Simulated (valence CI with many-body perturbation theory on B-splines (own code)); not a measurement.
## E1 line list for Ds46+

Computed by relativistic CI+MBPT: four valence electrons over a frozen Dirac-Fock core [Kr] 4d10 4f14, radial functions for each j: 11 s, 11 p, 9 d, 7 f, 5 g, 2 h, 1 i, with the one-electron correlation potential Σ1, the two-electron term Σ2, the three-electron term Σ3, Breit, model QED; selected CI, second order for the rest (own B-spline code, finite nucleus).

No measured spectrum was set against this ion. As an estimate, large intervals hold to a few tenths of a per cent, small ones and those within an open d or f shell to about a per cent. The list stops below the first excitations out of the core. The start configuration was taken from a lighter ion of the sequence.

Lines 1 to 5 of 5 in falling wavelength, among levels below 2919500 cm⁻¹, chosen from the strongest by gf and those to the six lowest levels. Wavelengths and rates use the calculated energies. Electric multipoles are in the length gauge, E1 and E2 with the static RPA response of the core. Weak lines are less certain than strong ones. Lines between different terms over intervals too small for the method are left out, as are lines whose strength nearly cancels.

Levels are named by their leading jj configuration (3d3/2^4 stands for four electrons in 3d with j = 3/2), which in mixed levels can hold well under half, so a name can repeat and another be missing.

| λ vac (Å) | Upper | Lower | A (s⁻¹) | S (a.u.) |
| --- | --- | --- | --- | --- |
| 119.0 | (5s 5p1/2^2 5p3/2) J=2 | (5s^2 5p1/2 5p3/2) J=2 | 2.28e+10 | 9.48e-02 |
| 115.3 | (5s 5p1/2^2 5p3/2) J=2 | (5s^2 5p1/2 5p3/2) J=1 | 2.43e+10 | 9.19e-02 |
| 107.2 | (5s 5p1/2^2 5p3/2) J=1 | (5s^2 5p1/2 5p3/2) J=2 | 6.59e+10 | 1.20e-01 |
| 104.2 | (5s 5p1/2^2 5p3/2) J=1 | (5s^2 5p1/2 5p3/2) J=1 | 1.81e+10 | 3.03e-02 |
| 35.00 | (5s 5p1/2^2 5p3/2) J=1 | (5s^2 5p1/2^2) J=0 | 2.37e+12 | 1.51e-01 |

Cost: the run behind this took 2.2 min (wall time) on one thread of Intel Xeon Platinum 8259CL (Skylake/Cascade Lake). The host was shared, so the time is rough.
